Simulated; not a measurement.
All-electron atom: the lawrencium ion Lr54+ in [Kr] 4d10 4f3 (the NIST ground configuration). Calculated with a radial shooting solver on a logarithmic mesh with Libxc functionals: non-relativistic Kohn-Sham, LDA (Slater exchange, Perdew-Wang correlation), spin-unpolarised, spherical densities, point nucleus; relativity is left out, which matters for an element this heavy.

Unscreened Slater integrals over Kohn-Sham orbitals (eV).

F0(4f,4f): 97.602
F2(4f,4f): 52.820
F4(4f,4f): 34.771
F6(4f,4f): 25.542
F0(4f,4d): 91.057
F2(4f,4d): 45.074
F4(4f,4d): 29.118
G1(4f,4d): 43.511
G3(4f,4d): 30.809
G5(4f,4d): 22.880
F0(4f,4p): 88.608
F2(4f,4p): 43.534
G2(4f,4p): 30.951
G4(4f,4p): 23.471
F0(4f,4s): 87.775
G3(4f,4s): 25.586
F0(4d,4d): 87.336
F2(4d,4d): 44.611
F4(4d,4d): 30.424
F0(4d,4p): 85.210
F2(4d,4p): 43.538
G1(4d,4p): 52.320
G3(4d,4p): 33.986
F0(4d,4s): 84.439
G2(4d,4s): 39.547
F0(4p,4p): 83.565
F2(4p,4p): 43.637
F0(4p,4s): 82.861
G1(4p,4s): 55.605
F0(4s,4s): 82.240

Derived for the open shells (J is the average intra-shell exchange parameter used in DFT+U). 4f: F4/F2 = 0.658, F6/F2 = 0.484, J = (286 F2 + 195 F4 + 250 F6)/6435 = 4.394 eV.

Cost: the run behind this took 0.08 s of wall time on one thread (processor not recorded).
